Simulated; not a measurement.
Species: AlOFH4, charge 0, singlet. AlOFH4 (SMILES O.[AlH2][F]).
B3LYP-D3(BJ)/def2-TZVP minimum from the program:
```xyz
7

Al     0.4722    -0.5475    -0.0575
H      1.0658    -0.9175     1.3659
H      1.2980    -0.7168    -1.3894
F     -1.2001    -0.6898    -0.2213
O      0.2973     1.4448     0.1999
H     -0.6458     1.6418     0.0902
H      0.5654     1.7594     1.0733
```

Wanted: atomisation energy (electronic, to ground-state atoms), in kcal/mol. UHF or UKS for unpaired electrons; spin-orbit terms are left out. CBS(X,Y): correlation extrapolated as X^-3, Hartree-Fock from the larger set. A bracket is a step between two methods taken in the basis named. Functionals run without relativity, which enters their misses. Double hybrids freeze cores in their MP2 part. '+ core + X2C': CCSD(T) terms for core correlation (cc-pwCVTZ, 1s frozen past Ne) and scalar relativity (cc-pVTZ-DK). Where a partner has so few electrons that a lower coupled-cluster level is exact, that level stands in.

CCSD(T)/CBS(cc-pV(T+d)Z,cc-pV(Q+d)Z) + [CCSDT(Q) - CCSD(T)]/cc-pV(D+d)Z + core + X2C gives 544.1 kcal/mol.

Problem. How far off this value is PBE/def2-TZVPD, in which direction, and which of these levels come nearer: r2SCAN/def2-TZVPD, B3LYP/def2-TZVPD, PBE0/def2-TZVPD, wB97M-V/def2-TZVPD, B2PLYP/def2-TZVPD, CCSD(T)/CBS(cc-pV(T+d)Z,cc-pV(Q+d)Z) + core + X2C?

Solution. PBE gives 533.0 kcal/mol, 11.1 kcal/mol below it. Differences of the others: r2SCAN/def2-TZVPD -7.7; B3LYP/def2-TZVPD -12.6; PBE0/def2-TZVPD -20.6; wB97M-V/def2-TZVPD -5.8; B2PLYP/def2-TZVPD -13.5; CCSD(T)/CBS(cc-pV(T+d)Z,cc-pV(Q+d)Z) + core + X2C -0.5 kcal/mol. Nearer than PBE: r2SCAN/def2-TZVPD, wB97M-V/def2-TZVPD, CCSD(T)/CBS(cc-pV(T+d)Z,cc-pV(Q+d)Z) + core + X2C.
